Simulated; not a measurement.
def2 core potentials replace the inner electrons of Sn.

Species: Si11Sn3H20 nanodot, form with Sn on one chosen set of sites (charge 0, multiplicity 1).

Method: the program with PBE-D3(BJ)/def2-SVP. No frequencies were computed at this level.

Input:
```yaml
crystal:
  periodic: [false, false, false]
  atoms:
    - { symbol: Sn, position_ang: [-2.088253, 0.666013, 0.592907] }
    - { symbol: Si, position_ang: [-0.653808, -0.653963, 2.272787] }
    - { symbol: Si, position_ang: [-0.497663, 2.254162, -0.710854] }
    - { symbol: Sn, position_ang: [0.666051, -2.088397, 0.592841] }
    - { symbol: Si, position_ang: [0.82967, 0.829332, -2.053455] }
    - { symbol: Si, position_ang: [2.254284, -0.497707, -0.710464] }
    - { symbol: Si, position_ang: [-3.650703, -0.829612, -0.813539] }
    - { symbol: Si, position_ang: [-2.287081, -2.287282, -2.039343] }
    - { symbol: Si, position_ang: [-0.829629, -3.650769, -0.813348] }
    - { symbol: Sn, position_ang: [-0.730595, -0.730487, -3.396197] }
    - { symbol: Si, position_ang: [0.727495, 0.727694, 3.527142] }
    - { symbol: Si, position_ang: [0.786132, 3.473686, 0.800254] }
    - { symbol: Si, position_ang: [2.071545, 2.070927, 2.162504] }
    - { symbol: Si, position_ang: [3.473807, 0.78591, 0.799653] }
    - { symbol: H, position_ang: [-3.104867, 1.652279, 1.556599] }
    - { symbol: H, position_ang: [-1.52786, -1.527628, 3.04911] }
    - { symbol: H, position_ang: [-1.356689, 3.079846, -1.564692] }
    - { symbol: H, position_ang: [1.652227, -3.104882, 1.556726] }
    - { symbol: H, position_ang: [1.640129, 1.64032, -2.965187] }
    - { symbol: H, position_ang: [3.07965, -1.356564, -1.564793] }
    - { symbol: H, position_ang: [-4.490086, 0.009721, -1.665966] }
    - { symbol: H, position_ang: [-4.565478, -1.585105, 0.040972] }
    - { symbol: H, position_ang: [-3.079708, -3.079558, -2.983141] }
    - { symbol: H, position_ang: [0.00956, -4.490051, -1.666021] }
    - { symbol: H, position_ang: [-1.585308, -4.565612, 0.040892] }
    - { symbol: H, position_ang: [0.187521, -1.613623, -4.531989] }
    - { symbol: H, position_ang: [-1.613708, 0.18755, -4.532093] }
    - { symbol: H, position_ang: [-0.110963, 1.538032, 4.415546] }
    - { symbol: H, position_ang: [1.537965, -0.110923, 4.415255] }
    - { symbol: H, position_ang: [-0.047205, 4.38891, 1.584082] }
    - { symbol: H, position_ang: [1.65057, 4.347698, -0.004822] }
    - { symbol: H, position_ang: [2.916203, 2.916399, 3.029321] }
    - { symbol: H, position_ang: [4.388753, -0.047083, 1.584088] }
    - { symbol: H, position_ang: [4.348038, 1.650771, -0.004777] }
basis:
  gaussian: { orbitals: def2-svp }
hamiltonian:
  xc: pbe
  dispersion: d3bj
relax:
  max_steps: 150
  f_tol: 0.02
scf:
  lower_state_search: "off"
```

Output:

```
Functional definition: PBE
these checks for a lower state are left out or cut short: stability, starts, cluster_reference, orbital_swaps, neighbouring_geometries, increment
4189 factors; their error is unknown
mean field evaluation 1: about -104400.1504 eV, gradient 3.3e1 eV
mean field evaluation 2: about -104399.5889 eV, gradient 3.8e1 eV
mean field evaluation 4: about -104404.6262 eV, gradient 3.1e0 eV
mean field evaluation 8: about -104404.6497 eV, gradient 1.4e-1 eV
mean field evaluation 16: about -104404.3090 eV, gradient 5.5e-4 eV
mean field -104404.30901559 eV, -3836.7875885406 hartree, gradient 2.3e-6 eV, S^2 0.000000; 0 other end points of the search recorded, 0 dependent functions left out
reference -104404.30909471 eV, -3836.7875914482 hartree; 120, 120 occupied and 256, 256 virtual orbitals, 4189 factors
relax step   1: F+E_penalty+E_count = -104406.35302067 eV  Δ(F+E_penalty+E_count) = +0.000e0 eV  max|allowed force component| = 1.009e0 eV/Å  Δτ_max = 0.0000 Å  (21 SCF iters, accepted)
these checks for a lower state are left out or cut short: stability, starts, cluster_reference, orbital_swaps, neighbouring_geometries, increment
4189 factors; their error is unknown
mean field evaluation 32: about -104404.8759 eV, gradient 1.8e-6 eV
mean field -104404.87586709 eV, -3836.8084199491 hartree, gradient 1.8e-6 eV, S^2 0.000000; 0 other end points of the search recorded, 0 dependent functions left out
reference -104404.87594743 eV, -3836.8084229015 hartree; 120, 120 occupied and 256, 256 virtual orbitals, 4189 factors
relax step   2: F+E_penalty+E_count = -104406.90164034 eV  Δ(F+E_penalty+E_count) = -5.486e-1 eV  max|allowed force component| = 3.472e-1 eV/Å  Δτ_max = 0.1997 Å  (19 SCF iters, accepted)
these checks for a lower state are left out or cut short: stability, starts, cluster_reference, orbital_swaps, neighbouring_geometries, increment
4189 factors; their error is unknown
mean field -104404.91296578 eV, -3836.8097833007 hartree, gradient 3.0e-6 eV, S^2 0.000000; 0 other end points of the search recorded, 0 dependent functions left out
reference -104404.91304581 eV, -3836.8097862418 hartree; 120, 120 occupied and 256, 256 virtual orbitals, 4189 factors
relax step   3: F+E_penalty+E_count = -104406.94378018 eV  Δ(F+E_penalty+E_count) = -4.214e-2 eV  max|allowed force component| = 2.746e-1 eV/Å  Δτ_max = 0.0901 Å  (18 SCF iters, accepted)
these checks for a lower state are left out or cut short: stability, starts, cluster_reference, orbital_swaps, neighbouring_geometries, increment
4189 factors; their error is unknown
mean field -104404.94844133 eV, -3836.8110870031 hartree, gradient 2.3e-6 eV, S^2 0.000000; 0 other end points of the search recorded, 0 dependent functions left out
reference -104404.94852153 eV, -3836.8110899504 hartree; 120, 120 occupied and 256, 256 virtual orbitals, 4189 factors
relax step   4: F+E_penalty+E_count = -104406.97413687 eV  Δ(F+E_penalty+E_count) = -3.036e-2 eV  max|allowed force component| = 7.825e-2 eV/Å  Δτ_max = 0.0685 Å  (19 SCF iters, accepted)
these checks for a lower state are left out or cut short: stability, starts, cluster_reference, orbital_swaps, neighbouring_geometries, increment
4189 factors; their error is unknown
mean field -104404.95372282 eV, -3836.8112810944 hartree, gradient 2.3e-6 eV, S^2 0.000000; 0 other end points of the search recorded, 0 dependent functions left out
reference -104404.95380298 eV, -3836.8112840399 hartree; 120, 120 occupied and 256, 256 virtual orbitals, 4189 factors
relax step   5: F+E_penalty+E_count = -104406.98003602 eV  Δ(F+E_penalty+E_count) = -5.899e-3 eV  max|allowed force component| = 1.191e-2 eV/Å  Δτ_max = 0.0419 Å  (19 SCF iters, accepted)
these checks for a lower state are left out or cut short: stability, starts, cluster_reference, orbital_swaps, neighbouring_geometries, increment
4189 factors; their error is unknown
mean field -104404.95351488 eV, -3836.8112734527 hartree, gradient 2.3e-6 eV, S^2 0.000000; 0 other end points of the search recorded, 0 dependent functions left out
reference -104404.95359502 eV, -3836.8112763978 hartree; 120, 120 occupied and 256, 256 virtual orbitals, 4189 factors
relax step   6: F+E_penalty+E_count = -104406.98084283 eV  Δ(F+E_penalty+E_count) = -8.068e-4 eV  max|allowed force component| = 1.938e-2 eV/Å  Δτ_max = 0.0349 Å  (20 SCF iters, accepted)
Total energy: -104406.98092297 eV, -3836.8857793258 hartree
Atom 0 at    -2.193260     0.727339     0.725572 Å, force     0.016609    -0.004529    -0.005791 eV/Å
Atom 1 at    -0.684479    -0.684441     2.286755 Å, force    -0.002410    -0.002388     0.000986 eV/Å
Atom 2 at    -0.576243     2.169412    -0.701949 Å, force     0.002268    -0.007678     0.008148 eV/Å
Atom 3 at     0.727270    -2.193238     0.725566 Å, force    -0.004488     0.016575    -0.005726 eV/Å
Atom 4 at     0.797600     0.797620    -2.033880 Å, force     0.004972     0.005009    -0.008912 eV/Å
Atom 5 at     2.169366    -0.576254    -0.701958 Å, force    -0.007655     0.002239     0.008124 eV/Å
Atom 6 at    -3.592756    -0.839378    -0.792889 Å, force    -0.002647    -0.010231     0.008638 eV/Å
Atom 7 at    -2.189520    -2.189472    -2.114385 Å, force    -0.012332    -0.012336    -0.012998 eV/Å
Atom 8 at    -0.839424    -3.592730    -0.792913 Å, force    -0.010213    -0.002650     0.008596 eV/Å
Atom 9 at    -0.675563    -0.675571    -3.579406 Å, force     0.008108     0.008137     0.019378 eV/Å
Atom 10 at     0.727061     0.727032     3.528952 Å, force     0.000915     0.000897     0.005703 eV/Å
Atom 11 at     0.752391     3.465764     0.745258 Å, force    -0.011328     0.007029    -0.001632 eV/Å
Atom 12 at     2.060579     2.060532     2.112922 Å, force     0.010080     0.010137    -0.003680 eV/Å
Atom 13 at     3.465773     0.752331     0.745238 Å, force     0.007092    -0.011306    -0.001628 eV/Å
Atom 14 at    -3.230473     1.774624     1.642899 Å, force    -0.004443     0.003775     0.005815 eV/Å
Atom 15 at    -1.529932    -1.529892     3.211411 Å, force     0.000633     0.000646     0.001784 eV/Å
Atom 16 at    -1.384313     3.066866    -1.611405 Å, force     0.004149    -0.002340    -0.003204 eV/Å
Atom 17 at     1.774550    -3.230448     1.642908 Å, force     0.003754    -0.004429     0.005791 eV/Å
Atom 18 at     1.687049     1.687054    -2.876107 Å, force    -0.008244    -0.008244     0.003404 eV/Å
Atom 19 at     3.066781    -1.384358    -1.611422 Å, force    -0.002329     0.004159    -0.003214 eV/Å
Atom 20 at    -4.463119     0.000205    -1.695699 Å, force     0.000704    -0.006014    -0.001884 eV/Å
Atom 21 at    -4.496936    -1.697031     0.059206 Å, force     0.005168     0.004259    -0.002384 eV/Å
Atom 22 at    -3.049831    -3.049766    -3.014367 Å, force     0.006379     0.006378    -0.004184 eV/Å
Atom 23 at     0.000194    -4.463043    -1.695741 Å, force    -0.006038     0.000700    -0.001877 eV/Å
Atom 24 at    -1.697051    -4.496954     0.059159 Å, force     0.004236     0.005160    -0.002382 eV/Å
Atom 25 at     0.324756    -1.661180    -4.594603 Å, force     0.004778    -0.005641    -0.010992 eV/Å
Atom 26 at    -1.661101     0.324682    -4.594742 Å, force    -0.005615     0.004761    -0.010946 eV/Å
Atom 27 at    -0.094212     1.632692     4.414610 Å, force    -0.001990     0.000104    -0.001356 eV/Å
Atom 28 at     1.632707    -0.094302     4.414569 Å, force     0.000100    -0.001973    -0.001363 eV/Å
Atom 29 at    -0.129437     4.338475     1.604588 Å, force     0.000908     0.001139     0.004611 eV/Å
Atom 30 at     1.669618     4.361695    -0.051426 Å, force     0.000321    -0.001421    -0.001039 eV/Å
Atom 31 at     2.931764     2.931708     2.990179 Å, force    -0.001137    -0.001150     0.000649 eV/Å
Atom 32 at     4.338479    -0.129518     1.604554 Å, force     0.001122     0.000919     0.004585 eV/Å
Atom 33 at     4.361708     1.669549    -0.051456 Å, force    -0.001427     0.000305    -0.001021 eV/Å
Dipole moment:    -0.045193    -0.045174    -0.011011 e Å
Checks for a lower state left out: stability, starts, cluster_reference, orbital_swaps, neighbouring_geometries, increment
```

Cost: roughly 4 core-minutes.
